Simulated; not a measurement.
Neutral berkelium inside a hard spherical wall (all orbitals vanish at R), configuration held at [Rn] 5f9 7s2 and not refilled when levels cross. All-electron calculation, scalar-relativistic Kohn-Sham, r2SCAN, spin-polarised, spherical densities, finite nucleus; open shells are filled with parallel spins first (spin-orbit coupling, left out, can overturn this in heavy ions); meta-GGA in the generalised Kohn-Sham scheme; Fermi nuclear charge, rms radius 5.82 fm (estimated from 0.836 A^(1/3) + 0.57 fm). Program: a radial shooting solver on a logarithmic mesh with Libxc functionals. Eigenvalues in eV for spin up, with the zero of energy where the potential of the charges vanishes at infinity; a dash marks a level that is unbound or too diffuse for the functional's potential to be trusted. A positive occupied level is held by the wall or, in an anion where self-interaction has pushed it up, behind a barrier. The pressure on the wall is -dE/dV.

R (bohr)  E (hartree)  kinetic (hartree)    e(6s)    e(6p)   e(5f)   e(7s)  e(6d, empty)  e(7p, empty)  pressure (GPa)
free      -32052.0579          38549.500  -56.986  -25.536  -5.112  -4.139        -0.969        -0.644               0
15        -32052.0579          38549.500  -56.984  -25.535  -5.110  -4.138        -0.967        -0.639        0.000123
12        -32052.0576          38549.503  -56.961  -25.511  -5.087  -4.120        -0.945        -0.584         0.00449
8         -32052.0429          38549.618  -56.389  -24.950  -4.524  -3.621        -0.381         0.576           0.531
7         -32052.0185          38549.762  -55.835  -24.415  -3.978  -3.031         0.189         1.797            1.80
6         -32051.9544          38550.084  -54.865  -23.495  -3.018  -1.741         1.261         4.289            6.56
5         -32051.7730          38550.903  -53.103  -21.871  -1.242   1.343         3.425         9.786            28.3
3.5       -32050.2719          38557.523  -45.262  -14.497   7.241  20.592        14.558        39.293             497
3         -32048.1647          38566.448  -38.059   -6.857  15.510  42.214        26.106        68.626            1690
2         -32024.7600          38652.925   12.069   56.335  67.391  209.78        115.96        270.31           36400
1.5       -31954.0953          38890.864   138.23   217.21  162.78  561.95        317.60        665.92          292000

Timing: 11 timed runs behind this needed 0.27 to 0.36 s of wall time each (median 0.31 s), on one thread (processor not recorded).
